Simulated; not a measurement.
The numbers below are computed, except where a source is named.
The terbium ion Tb4+, configuration [Xe] 4f6 5f1 (not the ground configuration). Level of theory: non-relativistic Kohn-Sham, PBE, spin-unpolarised, spherical densities, point nucleus; relativity is left out, which matters for an element this heavy (a radial shooting solver on a logarithmic mesh with Libxc functionals).

Normalised radial functions P(r) = r R(r), r in bohr:

r               4p       5s
0.0008982   0.0011   0.0284
0.001417    0.0027   0.0432
0.002218    0.0065   0.0641
0.0035      0.0156   0.0926
0.005521    0.0364   0.1265
0.008642    0.0804   0.1563
0.01363     0.1693   0.1605
0.02151     0.3224   0.1005
0.03367     0.5128  -0.0493
0.05312     0.5936  -0.2331
0.08382     0.2503  -0.2180
0.1312     -0.5373   0.1502
0.207      -0.8230   0.3761
0.3266      0.3981  -0.2145
0.5111      1.5155  -0.5243
0.8064      0.9467   0.4679
1.272       0.1756   1.0400
1.991       0.0079   0.4788
3.142       0.0000   0.0568
4.957       0.0000   0.0011
7.759       0.0000   0.0000

4p: eigenvalue -335.94 eV, 2 radial nodes at r = 0.0981, 0.292 bohr, <r> = 0.585 bohr, 90 % of the charge inside 0.848 bohr. 5s: eigenvalue -94.052 eV, 4 radial nodes at r = 0.0298, 0.113, 0.289, 0.676 bohr, <r> = 1.32 bohr, 90 % of the charge inside 1.87 bohr.

Cost: the calculation behind this took 0.16 s of wall time on one thread of Arm Neoverse N1. The host was shared with other jobs.
